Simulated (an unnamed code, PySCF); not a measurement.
Gas-phase reaction R1 + 2 R2 → P1, each structure at its B3LYP-D3(BJ)/def2-SVP stationary point, reached from a drawn start (curvature not checked).
R1: H6O7Si2 (SMILES O[Si](O)(O)O[Si](O)(O)O), charge 0, multiplicity 1.
P1, F2H8O7Si2 (SMILES F.F.O[Si](O)(O)O[Si](O)(O)O) (charge 0, multiplicity 1):
```xyz
19

O      3.0205     0.1045     0.4284
Si     1.5604    -0.6435     0.4615
O      1.4489    -1.7527    -0.7476
O      1.2933    -1.1787     1.9753
O      0.4076     0.5637     0.1065
Si    -1.1171     0.5356    -0.5132
O     -1.4978     1.9926    -1.1340
O     -1.1157    -0.7566    -1.5468
O     -2.2617     0.1765     0.6616
H      3.5746    -0.1017    -0.3329
H      0.6122    -1.7351    -1.2412
H      0.3928    -1.5205     2.1304
H     -0.7143     2.5563    -1.2976
H     -1.9490    -1.0348    -1.9460
H     -2.6805     0.9372     1.0870
F      1.0690     2.8060    -1.0035
H      1.0987     2.0320    -0.4536
F     -1.3350    -1.8718     1.8487
H     -1.8072    -1.1091     1.5172
```
R2: HF (SMILES F), charge 0, multiplicity 1.

P less R. No zero-point or thermal terms. One arrangement of each flexible species, with no search for the lowest. No counterpoise correction.

Correlated levels freeze the cores.

Run with the unnamed code (Gaussian basis) for Hartree–Fock, density functionals and correlated methods; PySCF for the D3/D4 terms. Each number belongs to the level named beside it.

PBE/def2-TZVPP gives -88.4 kJ/mol for the reaction energy.

Q: Where do these levels fall relative to PBE: PBE-D3(BJ)/def2-TZVPP, r2SCAN/def2-TZVPP, PBE0/def2-TZVPP, wB97M-V/def2-TZVPP, MP2/cc-pV(Q+d)Z, CCSD(T)/cc-pV(D+d)Z.

A: PBE-D3(BJ)/def2-TZVPP -12.5; r2SCAN/def2-TZVPP -4.2; PBE0/def2-TZVPP 7.7; wB97M-V/def2-TZVPP -1.3; MP2/cc-pV(Q+d)Z 8.1; CCSD(T)/cc-pV(D+d)Z -29.8 kJ/mol. 2 of 6 lie above PBE; the widest gap is to CCSD(T)/cc-pV(D+d)Z.

The unnamed code is an electronic-structure program.
